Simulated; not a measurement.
Reactions of F2H2OSn (`[OH][SnH]([F])[F]`).

Isolated molecules relaxed with PBE0-D4/def2-TZVP; ΔE leaves out vibrations. CCSD(T)/CBS is the MP2 limit (def2-TZVPP, def2-QZVPP) plus CCSD(T) − MP2 in def2-TZVPP, frozen cores. This one scheme is used for every species, atoms too. DFT in def2-TZVPP. Open shells (•) are unrestricted, without spin–orbit coupling. Spin–orbit coupling would lower the free atoms: a little for F, O; strongly for Sn. def2 core potentials past Kr. Bonds to Br, I, Sn are less sure, by a few kJ/mol each and by 10 to 20 or more in all where they break to atoms, as the def2 sets lack core-valence functions. Scalar relativity is left out up to krypton. One conformer a species, not always the lowest.

| reaction | CCSD/CBS(def2) (kJ/mol) | MP2/CBS(def2) (kJ/mol) | B97M-V (kJ/mol) | B2PLYP (kJ/mol) | CCSD(T)/CBS(def2) (kJ/mol) |
| --- | --- | --- | --- | --- | --- |
| `[OH][SnH]([F])[F]` + `Oc1ccccc1` → `[F][SnH2][F]` + `Oc1ccc(O)cc1` | 104 | 110 | 87 | 97 | 103 |
| `[OH][SnH]([F])[F]` + HI → `[F][SnH]([F])[I]` + H₂O | -84 | -91 | -70 | -74 | -84 |
| `[OH][SnH]([F])[F]` + CH₃SH → `C[S][SnH]([F])[F]` + H₂O | -39 | -45 | -34 | -33 | -41 |
| `[OH][SnH]([F])[F]` + `[SiH3]O[Si]Br` → `[F][SnH]([F])[O][SiH3]` + `O[Si]Br` | -3 | -1 | -1 | -1 | -2 |
| `[OH][SnH]([F])[F]` + CH₄ → `[CH3][SnH]([OH])[F]` + H–F | 66 | 61 | 90 | 77 | 65 |
| `[OH][SnH]([F])[F]` + `CCl` → `[OH][SnH]([F])[CH2]Cl` + H–F | 79 | 71 | 98 | 89 | 75 |
| `[OH][SnH]([F])[F]` → `[F][Sn][F]` + H₂O | -32 | -36 | -17 | -44 | -30 |
| `[OH][SnH]([F])[F]` → 2 F• + 2 H• + O• + Sn• | 1936 | 2047 | 1966 | 1913 | 1981 |

Largest T1 diagnostic: 0.017, for `[F][Sn][F]`.

Wall times of runs on species here (2 to 14 atoms): PBE0-D4/def2-TZVPP single point (18 runs), 0.15 to 9.6 s each on 2 to 4 threads, plus one NVIDIA H100 GPU for 2 of the runs; PBE0-D4/def2-TZVP vibrational analysis (18 runs), 0.8 s to 2.9 min each on 2 to 4 threads, plus one NVIDIA H100 GPU for 3 of the runs. They ran on various AMD EPYC, Arm Neoverse and Intel Xeon processors (where recorded). Some hosts and some GPUs were shared, so the times are rough. The program was a development build.
